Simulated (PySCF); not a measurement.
How methods differ on the ionisation energy of No¹⁰⁰⁺

No¹⁰⁰⁺ 1s2 → No¹⁰¹⁺ 1s1 [1s1/2^1, M_J = 1/2], as a difference of total energies. Computed with PySCF 2.14 in an uncontracted even-tempered set (14 s from 460 bohr⁻², ratio 2.4; 12 p from 600 bohr⁻², ratio 2.4; 3 d from 1900 bohr⁻², ratio 2.6; 3 f from 2800 bohr⁻², ratio 2.6), with the two-component X2C-1e Hamiltonian. Correlated levels: nothing frozen; the 20 highest virtual spinors dropped. "Screened" scales the spin-orbit matrix elements by Boettger's factors to mimic the two-electron term; Breit and QED terms are absent.

| method | ionisation energy (eV) | difference from reference (eV) |
| --- | --- | --- |
| GHF (screened spin-orbit) | 166629.5 | +579.5 |
| GMP2 (screened spin-orbit) | 166632.8 | +582.8 |
| GHF (bare spin-orbit) | 166629.5 | +579.5 |
| GMP2 (bare spin-orbit) | 166632.8 | +582.8 |

Reference: 166050 ± 7 eV (theoretical estimate listed by NIST; NIST Atomic Spectra Database, ionization energies).

For this ion Breit and QED terms and the two-electron picture change, all absent here, outweigh the correlation shift from GHF to GMP2.
